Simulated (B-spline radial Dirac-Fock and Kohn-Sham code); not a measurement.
# Binding energies of Cf³⁶⁺

System: californium as Cf³⁶⁺, [Kr] 4d10 4f14 5s2; nuclear rms radius 5.8435 fm (A = 251).

Level of theory: Dirac-Fock (average of configuration) total-energy differences with a finite nucleus, the Breit interaction including its frequency dependence, and self-energy and vacuum-polarisation corrections; a radial finite-basis atomic code. Correlation and solid-state effects are left out. Energies are counted from the vacuum level.

All terms are in eV, carry their sign (relaxation lowers the binding energy) and add up to the binding energy; ⟨r⟩ is the mean radius of the orbital in the initial state.

| subshell | −ε (Koopmans) | relaxation | Breit | QED | binding energy | ⟨r⟩ (bohr) |
| --- | --- | --- | --- | --- | --- | --- |
| K | 137176.9 | -91.54 | -599.36 | -321.71 | 136164.3 | 0.012 |
| L1 | 27409.0 | -48.03 | -77.34 | -55.61 | 27228.0 | 0.051 |
| L2 | 26508.2 | -54.17 | -128.03 | -6.22 | 26319.8 | 0.041 |
| L3 | 21232.2 | -46.95 | -64.87 | -7.71 | 21112.7 | 0.052 |
| M1 | 7994.4 | -21.42 | -16.29 | -13.11 | 7943.6 | 0.133 |
| M2 | 7583.4 | -23.07 | -27.02 | -1.89 | 7531.4 | 0.125 |
| M3 | 6331.6 | -19.38 | -13.03 | -2.16 | 6297.0 | 0.144 |
| M4 | 5698.3 | -22.96 | -12.04 | 0.82 | 5664.1 | 0.124 |
| M5 | 5455.2 | -21.77 | -8.19 | 0.24 | 5425.5 | 0.130 |
| N1 | 2960.0 | -4.92 | -4.45 | -3.65 | 2946.9 | 0.286 |
| N2 | 2768.1 | -5.19 | -7.19 | -0.47 | 2755.3 | 0.283 |
| N3 | 2419.9 | -3.81 | -3.25 | -0.56 | 2412.3 | 0.318 |
| N4 | 2120.3 | -4.24 | -2.69 | 0.23 | 2113.6 | 0.311 |
| N5 | 2056.4 | -3.83 | -1.70 | 0.08 | 2051.0 | 0.321 |
| N6 | 1665.1 | -4.75 | -0.82 | 0.23 | 1659.7 | 0.301 |
| N7 | 1647.4 | -4.52 | -0.36 | 0.17 | 1642.7 | 0.305 |
| O1 | 1418.4 | -0.52 | -1.53 | -1.20 | 1415.1 | 0.544 |

For the deepest level, K (1s), the Breit terms make up -0.440 % of the binding energy, QED -0.236 % and orbital relaxation -0.067 %.

Spin-orbit splittings: 2p 5207.1 eV, 3p 1234.4 eV, 3d 238.6 eV, 4p 343.0 eV, 4d 62.60 eV, 4f 17.00 eV.

Going to the tabulated ground configuration of the next ion removes an electron from O1 (5s), computed at 1415.1 eV. NIST lists 1420 ± 70 eV as the ionisation energy of this species (theoretical), +4.88 eV from the computed value, within the stated uncertainty.
